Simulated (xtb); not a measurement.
C$_{8}$H$_{12}$, charge +1, doublet, geometry from GFN2-xTB (a state made from the parent by changing its charge; the spin is typed, not shown lowest).

Here is a job for xtb.
```
$ xtb mol.xyz --gfn 0 --chrg 1 --uhf 1 --json

# file mol.xyz
20

C     -0.65011825    -1.71950227    -0.13870389
C      0.69981445    -1.66478550    -0.13259833
C      1.51839289    -0.52755998    -0.58746850
C      1.51446175     0.52431201     0.60038176
C      0.70222400     1.66328401     0.13856792
C     -0.64759145     1.72089203     0.13317851
C     -1.55916207     0.61101322     0.48957889
C     -1.55624167    -0.60767685    -0.50284362
H     -1.12194807    -2.63715076     0.18642015
H      1.24616450    -2.48411509     0.31868750
H      1.11994412    -0.06699706    -1.49142236
H      2.54791253    -0.82708841    -0.77192978
H      2.54301248     0.82163639     0.79360587
H      1.10734435     0.06461179     1.50090569
H      1.25415074     2.48143743    -0.30804168
H     -1.11466908     2.63954602    -0.19594320
H     -1.28461412     0.21856272     1.47258104
H     -2.57901857     0.98774312     0.53679645
H     -1.27249307    -0.21582424    -1.48346866
H     -2.57646367    -0.98222197    -0.55874742
```

### Question
What does this run give for the total energy, partial charges in atom order?

### Answer

```
Item                                                                                                                                                                                                                           Value
-----------------------------  -----------------------------------------------------------------------------------------------------------------------------------------------------------------------------------------------------
total energy                                                                                                                                                                                                             -21.7752 Eh
partial charges in atom order  C1 -0.11, C2 -0.10, C3 -0.12, C4 -0.12, C5 -0.10, C6 -0.11, C7 -0.12, C8 -0.12, H9 0.18, H10 0.17, H11 0.15, H12 0.15, H13 0.15, H14 0.15, H15 0.17, H16 0.18, H17 0.15, H18 0.15, H19 0.15, H20 0.15
```
